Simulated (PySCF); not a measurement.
# What moves σ(S)?

GIAO PBE0/pcSseg-1 on GFN2-xTB geometries (PySCF 2.14, gas phase, non-relativistic):

| SMILES | IAO charge (e) of S | σ(S) (ppm) |
| --- | --- | --- |
| Oc1ccccc1[SiH2][SiH2]S | -0.321 | 807.2 |
| S[SiH2][SiH2]c1ccccn1 | -0.358 | 830.6 |
| S[SiH2][SiH2]c1ccncc1 | -0.315 | 784.3 |
| S[SiH2][SiH2]Nc1ccccc1 | -0.310 | 809.6 |
| S[SiH2][SiH2]c1cccnc1 | -0.315 | 792.6 |
| S[SiH2][SiH2]c1ccccc1 | -0.312 | 800.8 |
| c1ccc2c(c1)[SiH2][SiH2]S2 | -0.121 | 548.4 |
| Oc1cccc([SiH2][SiH2]S)c1 | -0.319 | 792.3 |

Question: Fit σ(S) as a line in the IAO charge of S. How well does it hold?

Answer: σ = 402.4 − 1242.7 x, with x in e; correlation -0.99, rms deviation 11.5 ppm, largest 21.9 ppm at `S[SiH2][SiH2]Nc1ccccc1`. A charge says how many electrons sit at the atom, not how easily they circulate, so such a line holds only within like compounds.

Question: A further member, `S[SiH2]Cc1ccccc1`, has x = -0.333. What does the line predict, and what does the calculation give?

Answer: The line gives 816.2 ppm; the calculation 787.4 ppm, a difference of -28.8 ppm, outside the usual scatter of the fit.

Cost: 9 timed runs behind this (PBE0/pcSseg-1 NMR shielding; inputs of 17 to 21 atoms) needed 74 s to 2.2 min of wall time each (median 98 s), on one thread of Arm Neoverse N1. The hosts were shared, so the times are rough.
